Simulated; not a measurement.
Reactions of C$_{2}$H$_{6}$OSSi, SMILES `C=C(S)O[SiH3]`.

Calculated with an electronic-structure code (gas phase, PBE0-D4/def2-TZVP geometries, no zero-point term in ΔE). CCSD(T)/CBS is the MP2 limit (def2-TZVPP, def2-QZVPP) plus CCSD(T) − MP2 in def2-TZVPP, frozen cores. This one scheme is used for every species. Functionals use def2-TZVPP. Each species was taken in one conformer, which may not be the lowest.

| reaction | PBE-D4 (eV) | CCSD/CBS(def2) (eV) | CCSD(T)/CBS(def2) (eV) |
| --- | --- | --- | --- |
| `C=C(S)O[SiH3]` → `CSC1O[SiH2]1` | 0.50 | 0.66 | 0.64 |
| `C=C(S)O[SiH3]` + `BN[SiH2][SiH3]` → `BN([SiH3])[SiH2][SiH3]` + `C=C(O)S` | 0.37 | 0.42 | 0.40 |
| `C=C(S)O[SiH3]` + H₂S → `C=C(S)S` + silanol | -0.17 | -0.21 | -0.22 |
| `C=C(S)O[SiH3]` → `O/C([SiH3])=C/S` | 0.85 | 1.02 | 0.99 |
| `C=C(S)O[SiH3]` + `NB(N)O` → `NB(N)O[SiH3]` + `C=C(O)S` | -0.14 | -0.15 | -0.14 |
| `C=C(S)O[SiH3]` → `C[Si]1(S)CO1` | -1.07 | -0.99 | -1.00 |
| `C=C(S)O[SiH3]` + `[CH3][Al]([OH])[OH]` → `[CH3][Al]([OH])[O][SiH3]` + `C=C(O)S` | -0.27 | -0.32 | -0.30 |
| `C=C(S)O[SiH3]` + H–F → `C=C(F)O[SiH3]` + H₂S | 0.11 | 0.14 | 0.19 |
| `C=C(S)O[SiH3]` → `CC1(O)[SiH2]S1` | 0.01 | 0.25 | 0.19 |
| `C=C(S)O[SiH3]` + HCl → `C=C(Cl)O[SiH3]` + H₂S | 0.13 | 0.14 | 0.15 |

Largest T1 diagnostic: 0.014, for `CSC1O[SiH2]1`.

Wall times of runs on species here (2 to 15 atoms): CCSD(T)/def2-QZVPP single point (3 runs), 0.75 to 8 s each on 2 threads; PBE0-D4/def2-TZVP vibrational analysis (16 runs), 1.2 s to 5.3 min each on 2 to 4 threads. They ran on various Arm Neoverse and Intel Xeon processors (where recorded). Some hosts were shared, so the times are rough. The program was a development build.
